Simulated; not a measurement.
Nudged elastic band run: AlClFH3O

The input (input.yaml):

```yaml
crystal:
  periodic: [false, false, false]
  atoms:
    - { symbol: Al, position_ang: [0.016632, 0.009562, 0.0829] }
    - { symbol: F, position_ang: [-0.123899, 0.549649, 1.651891] }
    - { symbol: Cl, position_ang: [1.842558, 0.233395, -0.899911] }
    - { symbol: O, position_ang: [-1.330464, -0.432699, -0.833363] }
    - { symbol: H, position_ang: [-2.243285, -0.432247, -0.535731] }
    - { symbol: H, position_ang: [0.438617, -2.070274, 0.666073] }
    - { symbol: H, position_ang: [0.422441, -1.713785, 1.342842] }
basis:
  gaussian: { orbitals: def2-SVP }
hamiltonian:
  xc: r2scan
neb:
  order_check: false
  images: 7
  f_tol: 0.03
  max_iterations: 60
  final_atoms:
    - { symbol: Al, position_ang: [0.08406795, -0.63756503, -0.23475878] }
    - { symbol: F, position_ang: [0.14595209, -0.07689616, 1.74044194] }
    - { symbol: Cl, position_ang: [1.7631143, 0.43890792, -0.93102695] }
    - { symbol: O, position_ang: [-1.42815559, -0.05221039, -0.74412715] }
    - { symbol: H, position_ang: [-2.26357183, -0.52170769, -0.77637849] }
    - { symbol: H, position_ang: [0.30949315, -2.13767618, 0.25056753] }
    - { symbol: H, position_ang: [0.41169993, -0.86925146, 2.16998289] }
  initial_path:
    images:
      - { positions_ang: [[0.016632, 0.009562, 0.0829], [-0.123899, 0.549649, 1.651891], [1.842558, 0.233395, -0.899911], [-1.330464, -0.432699, -0.833363], [-2.243285, -0.432247, -0.535731], [0.438617, -2.070274, 0.666073], [0.422441, -1.713785, 1.342842]] }
      - { positions_ang: [[0.01172364, 0.00684807, 0.06085473], [-0.09362078, 0.4167913, 1.74757465], [1.86393167, 0.17466512, -0.95506668], [-1.38399121, -0.32905791, -0.84877175], [-2.1948807, -0.54057102, -0.57138065], [0.42835179, -1.98137216, 0.64895276], [0.39108559, -1.6037024, 1.39253795]] }
      - { positions_ang: [[0.00681529, 0.00413414, 0.03880945], [-0.06334255, 0.2839336, 1.84325829], [1.88530534, 0.11593524, -1.01022236], [-1.43751842, -0.22541681, -0.8641805], [-2.14647641, -0.64889505, -0.6070303], [0.41808658, -1.89247032, 0.63183253], [0.35973018, -1.49361981, 1.4422339]] }
      - { positions_ang: [[0.00190693, 0.00142021, 0.01676418], [-0.03306433, 0.1510759, 1.93894194], [1.90667901, 0.05720536, -1.06537804], [-1.49104563, -0.12177572, -0.87958926], [-2.09807211, -0.75721907, -0.64267995], [0.40782137, -1.80356847, 0.61471229], [0.32837477, -1.38353721, 1.49192985]] }
      - { positions_ang: [[-0.00300142, -0.00129372, -0.00528109], [-0.00278611, 0.0182182, 2.03462558], [1.92805268, -0.00152452, -1.12053372], [-1.54457284, -0.01813463, -0.89499801], [-2.04966781, -0.86554309, -0.67832961], [0.39755616, -1.71466663, 0.59759205], [0.29701935, -1.27345461, 1.5416258]] }
      - { positions_ang: [[0.01876592, -0.16036155, -0.06265051], [0.03439844, -0.00556039, 1.96107967], [1.88681809, 0.10858359, -1.07315703], [-1.51546853, -0.02665357, -0.85728029], [-2.10314382, -0.77958424, -0.70284183], [0.3755404, -1.82041902, 0.51083592], [0.3256895, -1.17240382, 1.69871507]] }
      - { positions_ang: [[0.04053326, -0.31942938, -0.12001993], [0.07158299, -0.02933898, 1.88753376], [1.84558349, 0.2186917, -1.02578034], [-1.48636422, -0.03517251, -0.81956258], [-2.15661982, -0.69362539, -0.72735405], [0.35352465, -1.92617141, 0.42407979], [0.35435964, -1.07135304, 1.85580434]] }
      - { positions_ang: [[0.06230061, -0.47849721, -0.17738936], [0.10876754, -0.05311757, 1.81398785], [1.8043489, 0.32879981, -0.97840365], [-1.4572599, -0.04369145, -0.78184486], [-2.21009582, -0.60766654, -0.75186627], [0.3315089, -2.03192379, 0.33732366], [0.38302978, -0.97030225, 2.01289362]] }
      - { positions_ang: [[0.08406795, -0.63756503, -0.23475878], [0.14595209, -0.07689616, 1.74044194], [1.7631143, 0.43890792, -0.93102695], [-1.42815559, -0.05221039, -0.74412715], [-2.26357183, -0.52170769, -0.77637849], [0.30949315, -2.13767618, 0.25056753], [0.41169993, -0.86925146, 2.16998289]] }
```

Run as:

```bash
$ dft run input.yaml --threads 2 --pin off --max-ram 3072MiB --backend cpu --events-out ev --progress --plain --runs-dir out
```

Output, in part (warnings, iteration lines, the closing report on the highest movable image, with atoms numbered from 0):

```
NEB end point (image 0): max|allowed force component| = 1.640e-2 eV/Å (the criterion of neb.relax_end_points is 1.000e-2)
NEB end point (image 8): max|allowed force component| = 2.282e-2 eV/Å (the criterion of neb.relax_end_points is 1.000e-2)
NEB iter   1: max|band force component| = 6.589e0 eV/Å  barrier→ = 2.1896 eV  barrier← = 0.9405 eV  Δτ_max = 0.2000 Å  (240 SCF iters)
NEB iter   2: max|band force component| = 2.434e0 eV/Å  barrier→ = 1.3176 eV  barrier← = 0.0684 eV  Δτ_max = 0.1943 Å  (226 SCF iters)
NEB iter   3: max|band force component| = 1.671e0 eV/Å  barrier→ = 1.4344 eV  barrier← = 0.1853 eV  Δτ_max = 0.1122 Å  (212 SCF iters)
NEB iter   4: max|band force component| = 6.049e-1 eV/Å  barrier→ = 1.3061 eV  barrier← = 0.0570 eV  Δτ_max = 0.0492 Å  (201 SCF iters)
NEB iter   5: max|band force component| = 3.764e-1 eV/Å  barrier→ = 1.2703 eV  barrier← = 0.0211 eV  CI = image 6  Δτ_max = 0.0471 Å  (205 SCF iters)
NEB iter   6: max|band force component| = 2.288e-1 eV/Å  barrier→ = 1.2711 eV  barrier← = 0.0220 eV  CI = image 6  Δτ_max = 0.0274 Å  (201 SCF iters)
NEB iter   7: max|band force component| = 1.439e-1 eV/Å  barrier→ = 1.2706 eV  barrier← = 0.0215 eV  CI = image 6  Δτ_max = 0.0268 Å  (203 SCF iters)
NEB iter   8: max|band force component| = 1.026e-1 eV/Å  barrier→ = 1.2687 eV  barrier← = 0.0196 eV  CI = image 6  Δτ_max = 0.0428 Å  (206 SCF iters)
NEB iter   9: max|band force component| = 1.813e-1 eV/Å  barrier→ = 1.2677 eV  barrier← = 0.0186 eV  CI = image 6  Δτ_max = 0.0214 Å  (199 SCF iters)
NEB iter  10: max|band force component| = 1.550e-1 eV/Å  barrier→ = 1.2673 eV  barrier← = 0.0182 eV  CI = image 6  Δτ_max = 0.0214 Å  (206 SCF iters)
NEB iter  11: max|band force component| = 8.829e-2 eV/Å  barrier→ = 1.2671 eV  barrier← = 0.0179 eV  CI = image 6  Δτ_max = 0.0197 Å  (210 SCF iters)
NEB iter  12: max|band force component| = 1.734e-1 eV/Å  barrier→ = 1.2669 eV  barrier← = 0.0177 eV  CI = image 6  Δτ_max = 0.0099 Å  (204 SCF iters)
NEB iter  13: max|band force component| = 2.652e-2 eV/Å  barrier→ = 1.2668 eV  barrier← = 0.0177 eV  CI = image 6  Δτ_max = 0.0000 Å  (388 SCF iters)
Total energy: -23922.46541009 eV, -879.1343885912 hartree
Atom 0 at     0.109044    -0.514247    -0.156248 Å, force    -0.007014     0.010337    -0.004070 eV/Å
Atom 1 at     0.123623    -0.066503     1.781845 Å, force    -0.004443     0.013175     0.001641 eV/Å
Atom 2 at     1.807551     0.391971    -0.987784 Å, force     0.000528     0.000369    -0.001289 eV/Å
Atom 3 at    -1.395524    -0.133049    -0.829953 Å, force     0.008589    -0.018813     0.017635 eV/Å
Atom 4 at    -2.252586    -0.535566    -0.678283 Å, force    -0.000885     0.010174    -0.010058 eV/Å
Atom 5 at     0.349275    -1.947502     0.612008 Å, force    -0.002087    -0.008159    -0.004869 eV/Å
Atom 6 at     0.281217    -1.051502     1.733116 Å, force     0.005313    -0.007082     0.001009 eV/Å
Dipole moment:    -0.385966    -0.412599     0.447666 e Å
```

The run converged. A vibrational analysis at the climbing image gives one clearly imaginary mode, 157i cm⁻¹: a first-order saddle point. The orbitals stay closed-shell, which can raise the energy where a bond breaks towards radicals; this wasn't checked here.

Final band (atoms are numbered from 1 in the order of the input):

```csv
image,path coordinate (Å),energy (kJ/mol),H6–H7 (Å),Al1–H6 (Å),F2–H7 (Å)
0,0.00,0.0,0.77,2.20,2.35
1,0.24,2.4,0.77,2.18,2.12
2,0.48,13.1,0.77,2.08,1.86
3,0.73,39.5,0.81,1.93,1.61
4,0.97,84.7,0.93,1.80,1.35
5,1.21,117.8,1.16,1.71,1.13
6,1.45,122.2,1.44,1.64,1.00
7,1.79,121.4,1.87,1.61,0.95
8,2.13,120.5,2.30,1.59,0.94
```

Time of the run: 3.7 min on 2 threads of Arm Neoverse V1, with other jobs on the host, peak memory 0.16 GiB.
